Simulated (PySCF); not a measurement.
# Trend along the alkali metals: MAt molecules

r²SCAN with double-zeta basis sets in PySCF, for the lowest determinant that a PBE0 search found; no spin–orbit coupling. De refers to high-spin ground-configuration atoms. A positive dipole means M(−)At(+).

```json
{"M": "Li", "basis": "cc-pVDZ/cc-pVDZ-PP", "state (unpaired electrons)": "singlet (closed shell)", "Re (Å)": "2.513", "ωe (cm⁻¹)": "458", "De (eV)": "3.47", "μ (D)": "-7.03"}
{"M": "Na", "basis": "def2-SVP", "state (unpaired electrons)": "singlet (closed shell)", "Re (Å)": "2.811", "ωe (cm⁻¹)": "234", "De (eV)": "3.09", "μ (D)": "-8.96"}
{"M": "K", "basis": "def2-SVP", "state (unpaired electrons)": "singlet (closed shell)", "Re (Å)": "3.174", "ωe (cm⁻¹)": "167", "De (eV)": "3.23", "μ (D)": "-11.26"}
{"M": "Cs", "basis": "def2-SVP", "state (unpaired electrons)": "singlet (closed shell)", "Re (Å)": "3.494", "ωe (cm⁻¹)": "99.6", "De (eV)": "3.34", "μ (D)": "-12.12"}
```

Task: The row for M = Rb is missing. Estimate Re, ωe and De as the mean of the rows for K and Cs, and compare with the calculation.

Result: The means are 3.334 Å, 133 cm⁻¹ and 3.29 eV. r²SCAN in def2-SVP gives RbAt as a singlet (closed shell) with Re = 3.335 Å, ωe = 119 cm⁻¹, De = 3.22 eV, so the estimate is off by -0.1 pm, +12 % and +0.07 eV.

The rows differ in basis set, which adds steps of its own.

Spin–orbit coupling is left out, which matters for elements this heavy, above all for dissociation energies.
